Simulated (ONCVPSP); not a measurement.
An all-electron radial function and its pseudo partner (fermium)

Columns: radius, all-electron u(r) and pseudo u(r) of the 6d shell (level -1.96 eV) of fermium in the configuration [Xe] 4f14 5d10 5f11 6s2 6p6 6d1 7s1.75 7p0.25; PBEsol, scalar-relativistic, ONCV scheme, ONCVPSP 4.0.1.

```
r (bohr)  all-electron  pseudo
   0.152        0.0374  0.0013
   0.305        0.1011  0.0104
   0.458       -0.1616  0.0335
   0.610       -0.2453  0.0734
   0.762       -0.1515  0.1299
   0.915        0.0120  0.2000
   1.068        0.1760  0.2776
   1.220        0.3123  0.3552
   1.372        0.4162  0.4267
   1.525        0.4908  0.4877
   1.678        0.5406  0.5345
   1.830        0.5708  0.5663
   1.982        0.5863  0.5844
   2.135        0.5912  0.5910
   2.288        0.5881  0.5888
   2.440        0.5796  0.5803
   2.592        0.5672  0.5676
   2.745        0.5521  0.5523
   2.898        0.5353  0.5353
   3.050        0.5175  0.5175
   3.202        0.4990  0.4990
   3.355        0.4800  0.4800
   3.508        0.4609  0.4609
   3.660        0.4419  0.4419
   3.812        0.4230  0.4230
   3.965        0.4043  0.4043
```

(1) How many radial nodes do the two functions have?

(2) At about which radius was the pseudo-wave matched?

(3) Is the pseudo-wave norm-conserving?

Answers

(1) The all-electron 6d function has n − l − 1 = 3 (the table is too coarse to show those close to the nucleus); the pseudo-wave has 0, since the states of the same l below it are removed with the core.

(2) 3.05 bohr. The columns agree to 0.0005 from 2.59 bohr on; several derivatives are matched, so the curves merge somewhat inside the radius.

(3) Yes: the ONCV scheme keeps the norm inside the radius equal to the all-electron one, which fixes the energy derivative of the logarithmic derivative at the level.

Run time: the ONCVPSP run behind this took 8.7 s on one thread (processor not recorded).
